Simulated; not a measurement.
# Abstraction of F: CH7FSi2 + C2H2F → SiH2(CH3)(SiH2) + C2H2F2

Species: CH7FSi2 `C[SiH2][SiH2]F`, singlet; C2H2F `C=[C]F`, doublet; SiH2(CH3)(SiH2), doublet; C2H2F2 (vinylidene fluoride) `C=C(F)F`, singlet. A radical takes F: the energy is the difference in strength between the Si–F bond broken and the C–F bond made.

Shapes, held fixed at every level: PBE0-D4/def2-TZVP. Flexible molecules stand in one conformer, not always the lowest. Programs: an electronic-structure code. The zero-point and thermal change to 298 K, harmonic and unscaled (PBE0-D4/def2-TZVP), is +1.7 kJ/mol.

| level | kind | ΔH(298 K) (kJ/mol) | core time (sum over the molecules) |
| --- | --- | --- | --- |
| HF/def2-TZVPP | Hartree–Fock | +102.8 | – |
| SPW92/def2-TZVPP | LDA | +28.1 | 13 s |
| r2SCAN-D4/def2-TZVPP | meta-GGA | +62.6 | 45 s |
| B3LYP-D4/def2-TZVPP | global hybrid | +68.1 | 39 s |
| BHLYP-D4/def2-TZVPP | global hybrid | +75.4 | 33 s |
| PBE0-D4/def2-TZVPP | global hybrid | +51.5 | 29 s |
| wB97X-V/def2-TZVPP | range-separated hybrid | +65.9 | 77 s |
| B2PLYP/def2-TZVPP | double hybrid | +71.2 | 47 s |

B2PLYP/def2-TZVPP gives ΔH(298 K) = +71.2 kJ/mol; the levels span +28.1 to +102.8. The median of the levels is +67.0. No measured value is set beside it here. Spin contamination: C2H2F (⟨S²⟩ up to 0.93). Open shells run unrestricted. Core time is wall time times threads, on shared x86 and Arm servers, and rough.

Cost: 36 timed runs behind this (inputs of 5 to 11 atoms) took 0.7 s to 1.7 min of wall time each (median 3.7 s), on 2 to 4 threads of AMD EPYC 7B13 or Arm Neoverse V1 (where recorded). For example: PBE0-D4/def2-TZVPP single point (4 runs), 1.3 to 3.1 s each; PBE0-D4/def2-TZVP vibrational analysis (4 runs), 32 to 95 s each. This isn't a like-for-like benchmark. Some hosts were shared with other jobs. The program was a development build.
